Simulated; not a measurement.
Results of a calculation; reference values are marked as such.
Excited configurations of neutral thorium: one electron is placed in a higher orbital outside [Rn] 6d1 7s2. The ground configuration is [Rn] 6d2 7s2. Level of theory: scalar-relativistic Kohn-Sham, PBE, spin-unpolarised, spherical densities, point nucleus (a radial shooting solver on a logarithmic mesh with Libxc functionals). Excitation = E - E(ground); binding = E(ion) - E, where the ion is the core of charge +1; n* = 1/sqrt(2 binding) in atomic units, and the quantum defect is n - n*.

5f: excitation (eV) 0.181; binding (eV) 6.020; n* 1.503; quantum defect 3.497; eigenvalue (eV) -1.263
6f: excitation (eV) 5.260; binding (eV) 0.942; n* 3.801; quantum defect 2.199; eigenvalue (eV) -0.421
7p: excitation (eV) 2.273; binding (eV) 3.929; n* 1.861; quantum defect 5.139; eigenvalue (eV) -2.046
7d: excitation (eV) 4.664; binding (eV) 1.537; n* 2.975; quantum defect 4.025; eigenvalue (eV) -0.724
7f: excitation (eV) 5.529; binding (eV) 0.672; n* 4.499; quantum defect 2.501; eigenvalue (eV) -0.366

The Delta-SCF ionisation energy is 6.201 eV (NIST Atomic Spectra Database: 6.307 eV, measured). Self-interaction in the functional shifts the binding energies and quantum defects, so they are the method's values and not measured ones. Spin polarisation and multiplet splitting are left out, so open shells lie too high by an amount that depends on their filling. Spin-orbit splitting is averaged out at the scalar-relativistic level.

Beside tabulated values, note that spin-unpolarised runs miss the spin-polarisation part of the exchange energy of open shells, and scalar-relativistic runs lack spin-orbit coupling.

Run times: 7 timed runs behind this took 0.22 to 0.39 s of wall time each (median 0.24 s), on one thread (processor not recorded).
